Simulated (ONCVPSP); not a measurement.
**Building the ONCV potential for Re (Z = 75) (PBE, scalar-relativistic).**

Input for ONCVPSP 4.0.1:

```
# ATOM AND REFERENCE CONFIGURATION
# atsym  z   nc   nv     iexc    psfile
  Re 75.00   10    4        4      upf
#
#   n    l    f
    1    0    2.00
    2    0    2.00
    2    1    6.00
    3    0    2.00
    3    1    6.00
    3    2   10.00
    4    0    2.00
    4    1    6.00
    4    2   10.00
    4    3   14.00
    5    0    2.00
    5    1    6.00
    5    2    5.00
    6    0    1.00
#
# PSEUDOPOTENTIAL AND OPTIMIZATION
# lmax
    2
#
#   l,   rc,      ep,       ncon, nbas, qcut
    0    1.70    0.00    3    6    7.10
    1    1.65    0.00    5    9    8.50
    2    2.20    0.00    3    7    7.60
#
# LOCAL POTENTIAL
# lloc, lpopt,  rc(5),   dvloc0
    4    5    1.60    0.00
#
# VANDERBILT-KLEINMAN-BYLANDER PROJECTORs
# l, nproj, debl
    0    2    2.80
    1    2    0.70
    2    2    2.00
#
# MODEL CORE CHARGE
# icmod, fcfact, rcfact
    3    4.75    1.60
#
# LOG DERIVATIVE ANALYSIS
# epsh1, epsh2, depsh
   -5.00    5.00    0.04
#
# OUTPUT GRID
# rlmax, drl
    6.00    0.01
#
# TEST CONFIGURATIONS
# ncnf
    4
# nvcnf
#   n    l    f
    4
    5    0    2.00
    5    1    6.00
    5    2    5.00
    6    0    2.00
#
    4
    5    0    2.00
    5    1    6.00
    5    2    5.00
    6    0    0.00
#
    4
    5    0    2.00
    5    1    6.00
    5    2    4.00
    6    0    0.00
#
    5
    5    0    2.00
    5    1    6.00
    5    2    5.00
    6    0    0.00
    6    1    1.00
#
```

Command:

```bash
oncvpsp.x < Re.dat > Re.out
```

Output (shortened: citation, most of the input echo, consistency checks and plot data are left out):

```
ONCVPSP  (Optimized Norm-Conservinng Vanderbilt PSeudopotential)
scalar-relativistic version 4.0.1

#   n    l    f        energy (Ha)
    1    0    2.00    -2.6340258E+03
    2    0    2.00    -4.5691907E+02
    2    1    6.00    -3.9873415E+02
    3    0    2.00    -1.0600468E+02
    3    1    6.00    -8.8850921E+01
    3    2   10.00    -6.9420695E+01
    4    0    2.00    -2.2347952E+01
    4    1    6.00    -1.6722591E+01
    4    2   10.00    -9.6685231E+00
    4    3   14.00    -1.8400182E+00
    5    0    2.00    -3.4186006E+00
    5    1    6.00    -2.0142784E+00
    5    2    5.00    -4.7561849E-01
    6    0    1.00    -4.6610948E-01

Reference configufation results
  iterations    28
  all-electron total energy (Ha)   -1.66918873D+04

Begin loop to  construct optimized pseudo wave functions
and semi-local pseudopoentials for all angular momenta

Calculating optimized projector #   1

 for l=   0

    Fraction of norm inside rc  0.959844
    Optimizing pswf for qcut=   7.11 a_B^-1,  ecut=  25.24 Ha
    Residual kinetic energy error=  6.43D-06 Ha

    Energy error per electron        Cutoff
         Ha          eV             Ha
         0.01000     0.27211       13.27
         0.00100     0.02721       17.91
         0.00010     0.00272       21.28
         0.00001     0.00027       24.24

Calculating optimized projector #   2

 for l=   0

    Fraction of norm inside rc  0.084104
    Optimizing pswf for qcut=   7.11 a_B^-1,  ecut=  25.24 Ha
    Residual kinetic energy error=  4.84D-06 Ha

    Energy error per electron        Cutoff
         Ha          eV             Ha
         0.01000     0.27211       11.10
         0.00100     0.02721       17.21
         0.00010     0.00272       21.27
         0.00001     0.00027       24.18

WARNING wellstate: negative energy specified for n= 6 l=  1
WARNING scattering state with energy  0.25000000
WARNING will be used for the first projector

   Wellstate for l =  1  n =  7
     eigenvalue =   0.2500
     asymptotic potential =   0.7500
     half-point radius =  6.6200

Calculating optimized projector #   1

 for l=   1

    Fraction of norm inside rc  0.863012
    Optimizing pswf for qcut=   8.51 a_B^-1,  ecut=  36.19 Ha
    Residual kinetic energy error=  1.32D-05 Ha

    Energy error per electron        Cutoff
         Ha          eV             Ha
         0.01000     0.27211       19.84
         0.00100     0.02721       27.05
         0.00010     0.00272       32.06
         0.00001     0.00027       40.62

Calculating optimized projector #   2

 for l=   1

    Fraction of norm inside rc  0.033524
    Optimizing pswf for qcut=   8.51 a_B^-1,  ecut=  36.19 Ha
    Residual kinetic energy error=  3.42D-06 Ha

    Energy error per electron        Cutoff
         Ha          eV             Ha
         0.01000     0.27211        7.53
         0.00100     0.02721       22.15
         0.00010     0.00272       29.09
         0.00001     0.00027       34.05

   Wellstate for l =  2  n =  7
     eigenvalue =   1.5244
     asymptotic potential =   2.0244
     half-point radius =  4.1337

Calculating optimized projector #   1

 for l=   2

    Fraction of norm inside rc  0.732376
    Optimizing pswf for qcut=   7.60 a_B^-1,  ecut=  28.85 Ha
    Residual kinetic energy error=  2.29D-09 Ha

    Energy error per electron        Cutoff
         Ha          eV             Ha
         0.01000     0.27211       11.86
         0.00100     0.02721       15.76
         0.00010     0.00272       18.98
         0.00001     0.00027       21.89

Calculating optimized projector #   2

 for l=   2

    Fraction of norm inside rc  0.134349
    Optimizing pswf for qcut=   7.60 a_B^-1,  ecut=  28.85 Ha
    Residual kinetic energy error=  7.66D-09 Ha

    Energy error per electron        Cutoff
         Ha          eV             Ha
         0.01000     0.27211       12.14
         0.00100     0.02721       16.09
         0.00010     0.00272       19.50
         0.00001     0.00027       22.52

Construct Vanderbilt / Kleinmman-Bylander projectors

B matrix Hermiticity error, ll=   0
   1   2    4.5870E-04

  Orthonormal projector coefficients  8.7918E+00  1.1837E+00

B matrix Hermiticity error, ll=   1
   1   2   -2.2064E-04

  Orthonormal projector coefficients  5.2848E+00 -2.5518E-01

B matrix Hermiticity error, ll=   2
   1   2   -1.7708E-04

  Orthonormal projector coefficients  1.7034E+00  1.8671E-01

Model core correction analysis
  based on d2Exc/dn_idn_j

d2excae - all-electron derivatives

   -2.895235D-02   -2.513597D-02   -1.181489D-02   -1.955983D-03
   -2.513599D-02   -2.508621D-02   -1.559823D-02   -3.145402D-03
   -1.181488D-02   -1.559818D-02   -1.937633D-02   -1.441602D-02
   -1.955721D-03   -3.144574D-03   -1.441418D-02   -3.001034D-02

d2excps - pseudofunction derivatives with no core correction

   -5.157256D-02   -3.384718D-02   -1.409500D-02   -4.384689D-03
   -3.384848D-02   -3.187391D-02   -1.780282D-02   -3.892099D-03
   -1.409521D-02   -1.780289D-02   -2.030330D-02   -1.472440D-02
   -4.386352D-03   -3.891272D-03   -1.472245D-02   -3.045394D-02

rms 2nd derivative error    6.818300E-03

rmatch, rhocmatch    0.9123   11.5496

Teter function model core charge with specified parameters

d2excps - pseudofunction derivatives with core correction

   -2.363865D-02   -1.963507D-02   -9.654553D-03   -2.064432D-03
   -1.963504D-02   -2.054682D-02   -1.345445D-02   -3.116079D-03
   -9.654478D-03   -1.345437D-02   -1.786362D-02   -1.431069D-02
   -2.064191D-03   -3.115311D-03   -1.430873D-02   -2.987444D-02

rms 2nd derivative error    2.853091E-03

Pseudoatom total energy  -79.847071

Diagnostic tests using Vanderbilt-Kleinman-Bylander pseudopotentials
  1 or more projectors used as specified by nproj input data

   l    rcore       rmatch      e in        delta e   norm test  slope test

   0   1.7096397   1.7615481  -3.4186006   0.0000135   1.0001377   1.0001266
   0   1.7096397   1.7615481  -0.4661095   0.0000089   1.0000703   1.0000387

   1   1.6592610   1.7096397  -2.0142784  -0.0000152   1.0002037   1.0002085
   1   1.6592610   1.7096397   0.2500000  -0.0000157   1.0002994   1.0002994

   2   2.2111478   2.2782830  -0.4756185   0.0000000   1.0000611   1.0000710
   2   2.2111478   2.2782830   1.5243815   0.0000425   1.0002010   1.0002010

 Testing for bound ghosts
   n   l    E NL Schr. Eq   E Basis Diag.   E Cutoff

   1   0       -3.418587       -3.418590     44.15
   2   0       -0.466101       -0.435941     44.15

   2   1       -2.014294       -2.014286    143.93

   3   2       -0.475618       -0.475258     52.85

 Testing for highly-localized positive-energy ghosts
       l    <radius>/rc     E Basis Diag.   E Cutoff

       0        0.787590       10.840223     44.15  WARNING - GHOST(+)

Test configuration 0

   n   l     f        eae           eps        diff
   1   0  2.0000-2634.02579288
   2   0  2.0000 -456.91906887
   2   1  6.0000 -398.73414772
   3   0  2.0000 -106.00467843
   3   1  6.0000  -88.85092106
   3   2 10.0000  -69.42069518
   4   0  2.0000  -22.34795228
   4   1  6.0000  -16.72259074
   4   2 10.0000   -9.66852308
   4   3 14.0000   -1.84001823
   5   0  2.0000   -3.41860063   -3.41858714    1.35D-05
   5   1  6.0000   -2.01427839   -2.01429357   -1.52D-05
   5   2  5.0000   -0.47561849   -0.47561847    2.14D-08
   6   0  1.0000   -0.46610948   -0.46610054    8.94D-06

    Total energies and differences
      AE_ref= -1.66918873D+04  AE_tst= -1.66918873D+04  dif=  0.00D+00
      PS_ref= -7.98470710D+01  PS_tst= -7.98470710D+01  dif=  3.69D-13
      PSP excitation error= -3.69D-13

Test configuration 1

   n   l     f        eae           eps        diff
   1   0  2.0000-2633.73871380
   2   0  2.0000 -456.63410350
   2   1  6.0000 -398.44912426
   3   0  2.0000 -105.71941967
   3   1  6.0000  -88.56565872
   3   2 10.0000  -69.13558594
   4   0  2.0000  -22.06253706
   4   1  6.0000  -16.43721694
   4   2 10.0000   -9.38327472
   4   3 14.0000   -1.55480569
   5   0  2.0000   -3.13294052   -3.13174788    1.19D-03
   5   1  6.0000   -1.72761312   -1.72765112   -3.80D-05
   5   2  5.0000   -0.19723111   -0.19743405   -2.03D-04
   6   0  2.0000   -0.21841899   -0.21822170    1.97D-04

    Total energies and differences
      AE_ref= -1.66918873D+04  AE_tst= -1.66922272D+04  dif= -3.40D-01
      PS_ref= -7.98470710D+01  PS_tst= -8.01869446D+01  dif= -3.40D-01
      PSP excitation error=  1.66D-06

Test configuration 2

   n   l     f        eae           eps        diff
   1   0  2.0000-2634.35423161
   2   0  2.0000 -457.24468089
   2   1  6.0000 -399.05984850
   3   0  2.0000 -106.33033121
   3   1  6.0000  -89.17658001
   3   2 10.0000  -69.74620089
   4   0  2.0000  -22.67370831
   4   1  6.0000  -17.04829363
   4   2 10.0000   -9.99405792
   4   3 14.0000   -2.16536127
   5   0  2.0000   -3.74364655   -3.74575128   -2.10D-03
   5   1  6.0000   -2.33935568   -2.33974135   -3.86D-04
   5   2  5.0000   -0.78703669   -0.78702561    1.11D-05

    Total energies and differences
      AE_ref= -1.66918873D+04  AE_tst= -1.66912875D+04  dif=  6.00D-01
      PS_ref= -7.98470710D+01  PS_tst= -7.92468286D+01  dif=  6.00D-01
      PSP excitation error= -4.10D-04

Test configuration 3

   n   l     f        eae           eps        diff
   1   0  2.0000-2634.84724802
   2   0  2.0000 -457.73953200
   2   1  6.0000 -399.55472357
   3   0  2.0000 -106.82248097
   3   1  6.0000  -89.66873644
   3   2 10.0000  -70.23884887
   4   0  2.0000  -23.16502723
   4   1  6.0000  -17.53966736
   4   2 10.0000  -10.48553532
   4   3 14.0000   -2.65582947
   5   0  2.0000   -4.22725511   -4.23156425   -4.31D-03
   5   1  6.0000   -2.81277826   -2.81527771   -2.50D-03
   5   2  4.0000   -1.21493443   -1.21646935   -1.53D-03

    Total energies and differences
      AE_ref= -1.66918873D+04  AE_tst= -1.66902905D+04  dif=  1.60D+00
      PS_ref= -7.98470710D+01  PS_tst= -7.82490768D+01  dif=  1.60D+00
      PSP excitation error= -1.20D-03

Test configuration 4

   n   l     f        eae           eps        diff
   1   0  2.0000-2634.08293958
   2   0  2.0000 -456.97526432
   2   1  6.0000 -398.79030244
   3   0  2.0000 -106.06118318
   3   1  6.0000  -88.90741795
   3   2 10.0000  -69.47712283
   4   0  2.0000  -22.40462156
   4   1  6.0000  -16.77922656
   4   2 10.0000   -9.72507692
   4   3 14.0000   -1.89652543
   5   0  2.0000   -3.47525098   -3.47669563   -1.44D-03
   5   1  6.0000   -2.07068779   -2.07094747   -2.60D-04
   5   2  5.0000   -0.52496599   -0.52498502   -1.90D-05
   6   1  1.0000   -0.28415018   -0.28421665   -6.65D-05

    Total energies and differences
      AE_ref= -1.66918873D+04  AE_tst= -1.66916739D+04  dif=  2.13D-01
      PS_ref= -7.98470710D+01  PS_tst= -7.96335061D+01  dif=  2.14D-01
      PSP excitation error= -1.60D-04
```

The run took about 5.7 s on one core of a shared server CPU.
